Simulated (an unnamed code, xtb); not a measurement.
One start relaxed at several levels (xtb for GFN2-xTB, else the unnamed code in def2-TZVPD; the unnamed code runs restricted): Ge2H5O (charge -1), drawn as [O-][GeH2][GeH3].

```xyz
8

Ge     0.1893    -0.8043     0.8522
Ge    -0.1363     0.8274    -0.8684
O     -1.3929    -1.4872     1.3320
H      1.1026    -1.9385     0.3211
H      0.8567    -0.1332     2.0796
H      1.2349     1.4190    -1.2840
H     -0.8043     0.1559    -2.0954
H     -1.0502     1.9610    -0.3371
```
Charge -1, spin multiplicity 1.

Bonds are judged by distance (1.2 times the sum of covalent radii, 1.32 for bridging hydrogen, 1.5 where pieces are held stiffly; atoms across a flat four-ring of two O, N, S or halogen bridges, and doubly bridged s-block atoms, are not joined).

```csv
level,first stationary point,lowering from it (kcal/mol),final structure,point group,Ge–Ge bonds (Å),Ge–O bonds (Å),Ge–H bonds (Å),lowest mode (cm⁻¹),"rough cost (core-s, shared machine)"
GFN2-xTB,minimum,0.0,same bonds,Cs,2.436,1.612,1.545 to 1.565,46,-
PBE,minimum,0.0,same bonds,Cs,2.517,1.709,1.571 to 1.596,80,300
PBE0,minimum,0.0,same bonds,Cs,2.492,1.688,1.558 to 1.582,85,700
```

GFN2-xTB: Another start of this set ends 7.85 kcal/mol lower at this level (Ge2H4O + H, closest contact Ge···H 1.89 Å; C1).
PBE: Another start of this set ends 15.3 kcal/mol lower at this level ([OH][GeH2][GeH2-]; C1).
PBE0: Another start of this set ends 17.3 kcal/mol lower at this level ([OH][GeH2][GeH2-]; C1).
